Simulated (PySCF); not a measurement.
Species: Ge(tBu)Cl3, C4H9Cl3Ge.
Geometry (PBE0-D3(BJ)/def2-SVP, Å), atoms numbered from 1 in this order:
```
atom  x, y, z in Å
Ge1    0.0816    0.0321   -1.7480
C2    -0.0137   -0.0034    0.2142
C3    -1.4842    0.1199    0.6061
C4     0.8028    1.1787    0.7313
C5     0.5773   -1.3341    0.6744
H6    -1.5725    0.1044    1.7057
H7    -1.9244    1.0620    0.2458
H8    -2.0837   -0.7139    0.2093
H9     0.3999    2.1393    0.3751
H10    1.8568    1.1121    0.4219
H11    0.7739    1.1896    1.8340
H12    1.6267   -1.4447    0.3604
H13    0.0090   -2.1907    0.2813
H14    0.5488   -1.3867    1.7760
Cl15   2.1198    0.0059   -2.4329
Cl16  -0.8416    1.7927   -2.5685
Cl17  -0.9050   -1.6638   -2.6259
```

Method used: TDDFT B3LYP/def2-SVPD, vertical, gas phase, core orbitals frozen in the response (PySCF). Relativistic effects, spin–orbit coupling among them, are left out although an element past zinc is present.

Transition dipole moments from the ground state, in atomic units and in the frame of the coordinates above (overall signs are arbitrary), for the states with f of 0.002 or more among the lowest 12:

```
state  E (eV)      μx      μy      μz
   S1   6.021   0.056   0.020  -1.103
   S3   6.386  -0.369   0.093  -0.017
   S4   6.387  -0.093  -0.371  -0.011
   S5   6.800  -0.127  -0.313  -0.012
   S6   6.803   0.316  -0.130   0.018
   S7   7.347   0.015   0.006  -0.305
   S8   7.459   0.169  -0.026   0.015
   S9   7.459  -0.024  -0.172  -0.004
  S10   7.551  -0.063   0.457   0.007
  S11   7.554  -0.458  -0.062  -0.026
  S12   7.651  -0.012   0.012  -0.250
```

Q: Work out the oscillator strengths.

A: f = (2/3) ΔE |μ|² with ΔE in hartree (27.2114 eV).

| state | \|μ\|² (au) | \|μ\| (D) | f |
| --- | --- | --- | --- |
| S1 | 1.220 | 2.81 | 0.180 |
| S3 | 0.145 | 0.97 | 0.023 |
| S4 | 0.147 | 0.97 | 0.023 |
| S5 | 0.114 | 0.86 | 0.019 |
| S6 | 0.117 | 0.87 | 0.019 |
| S7 | 0.094 | 0.78 | 0.017 |
| S8 | 0.029 | 0.44 | 0.005 |
| S9 | 0.030 | 0.44 | 0.005 |
| S10 | 0.213 | 1.17 | 0.039 |
| S11 | 0.214 | 1.18 | 0.040 |
| S12 | 0.063 | 0.64 | 0.012 |

Q: Which bond between heavy atoms lies closest to the direction of the S1 transition dipole?

A: Ge1–C2, at 0° from it; next Ge1–Cl16, Ge1–Cl17 and Ge1–Cl15 at 68°.

Q: What angle do the transition dipoles of S7 and S12 make?

A: |cos θ| = |μa·μb| / (|μa| |μb|) = 0.99, so θ ≈ 6° (taken between 0 and 90°, since the signs are arbitrary).

Q: What peak molar absorption coefficient would the strongest computed level give as a lone Gaussian band 0.3 eV wide at half height?

A: ε(max) = 2.175×10⁸ f / FWHM, with the width in cm⁻¹. S1: 2.175×10⁸ × 0.1800 / 2420 ≈ 16000 L mol⁻¹ cm⁻¹.

S3/S4, S5/S6, S8/S9 and S10/S11 coincide within about 0.01 eV; within a degenerate level the directions of the single components are arbitrary.

Time and hardware: the TDDFT B3LYP/def2-SVPD run behind this (17 atoms in its input) needed 76 s of wall time on 2 threads of AMD EPYC 7R43, with a peak memory of 1.6 GiB. The host was shared with other jobs, which can slow a run.
